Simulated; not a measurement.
Consider the redistribution: `COB[SiH2][SiH3]` + `[AuH]` → `B[SiH2][SiH3]` + `C[O][Au]`.

Isolated molecules relaxed with PBE0-D4/def2-TZVP; ΔE leaves out vibrations. CBS: MP2 limit from def2 TZ/QZ plus the TZ coupled-cluster correction, frozen cores. DFT in def2-TZVPP. B3LYP here is the variant with VWN-RPA as its local correlation; programs differ in this. def2 core potentials past Kr. For Au outer-core shells are correlated without core-valence functions, which leaves a few kJ/mol of doubt a bond. One conformer a species, not always the lowest.

| level | ΔE (kcal/mol) | difference from CCSD(T)/CBS |
| --- | --- | --- |
| PBE-D4 | 63.2 | -2.8 |
| r2SCAN-D4 | 63.7 | -2.3 |
| PBE0-D4 | 65.6 | -0.4 |
| B3LYP-D4 | 63.9 | -2.1 |
| ωB97X-V | 63.2 | -2.8 |
| ωB97M-V | 64.9 | -1.1 |
| B2PLYP | 64.4 | -1.6 |
| PBE | 63.1 | -2.9 |
| r2SCAN | 63.6 | -2.4 |
| PBE0 | 65.5 | -0.5 |
| B3LYP | 63.9 | -2.1 |
| HF/def2-TZVPP | 63.0 | -3.0 |
| MP2/def2-TZVPP | 68.6 | 2.6 |
| SCS-MP2/def2-TZVPP | 66.6 | 0.6 |
| CCSD/def2-TZVPP | 66.2 | 0.2 |
| CCSD(T)/def2-TZVPP | 65.6 | -0.4 |
| HF/def2-QZVPP | 62.7 | -3.3 |
| MP2/def2-QZVPP | 68.7 | 2.7 |
| SCS-MP2/def2-QZVPP | 66.9 | 0.9 |
| HF/CBS(def2) | 62.7 | -3.3 |
| MP2/CBS(def2) | 69.0 | 3.0 |
| CCSD/CBS(def2) | 66.6 | 0.6 |
| CCSD(T)/CBS | 66.0 | 0 |

Largest T1 diagnostic among the species: 0.033, so the coupled-cluster value is less sure than usual.

From PBE to PBE0 (25 % exact exchange), in def2-TZVPP and without D4, ΔE moves by +2.3 kcal/mol. In def2-TZVPP, CCSD(T) changes the Hartree–Fock value by +2.6 kcal/mol (the triples alone add −0.6 kcal/mol) and MP2 changes it by +5.6 kcal/mol.

CCSD(T)/CBS has its own doubt, a few kJ/mol and more with outer-core shells, so smaller differences from it don't rank the levels.

Wall-clock times of runs on species here (2 to 14 atoms): PBE0-D4/def2-TZVPP single point (4 runs), 0.97 to 4.1 s each; r2SCAN-D4/def2-TZVPP single point (4 runs), 1.5 to 6.5 s each; wB97M-V/def2-TZVPP single point (4 runs), 1.9 to 16 s each; CCSD(T)/def2-TZVPP single point (4 runs), 1.6 s to 16 min each. They ran on 2 to 4 threads of various AMD EPYC and Arm Neoverse processors (where recorded). Some hosts were shared, and the program was a development build.
